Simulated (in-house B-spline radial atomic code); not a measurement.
Ionisation energies along the 7-electron series, configuration [He] 2s2 2p3, as differences of self-consistent energies. NIST's values go from ground level to ground level; the uncertainty of those that are theory runs from under 0.1 % in few-electron ions to several per cent in heavy many-electron ones. Computed with a B-spline radial code for spherical atoms: non-relativistic Hartree-Fock, average of the configuration, point nuclei.

For ions that NIST doesn't list, the configuration is carried over from the isoelectronic series.

This level leaves out relativity, spin-orbit splitting included, which matters for heavy ions.

```
   ion  configuration after  ionisation energy (eV)  IE/(q+1)² (eV)  -ε less Coulomb ΔSCF (eV)
Rg104+         [He] 2s2 2p2                 38601.9          3.5013                     1.6202
Cn105+         [He] 2s2 2p2                       ?               ?                          ?
Fl107+         [He] 2s2 2p2                       ?               ?                          ?
Mc108+         [He] 2s2 2p2                 41555.7          3.4977                     1.6203
Lv109+         [He] 2s2 2p2                 42311.1          3.4968                     1.6203
Ts110+         [He] 2s2 2p2                 43073.4          3.4959                     1.6204
Og111+         [He] 2s2 2p2                 43842.4          3.4951                     1.6204
```

Fill in the row of Cn105+.

ionisation energy (eV): 39330.1; IE/(q+1)² (eV): 3.5004; -ε less Coulomb ΔSCF (eV): 1.6203.

Fill in the row of Fl107+.

ionisation energy (eV): 40807.0; IE/(q+1)² (eV): 3.4985; -ε less Coulomb ΔSCF (eV): 1.6203.

Timing: 14 timed runs behind this took 0.02 to 0.04 s of wall time each (median 0.04 s), on one thread (processor not recorded).
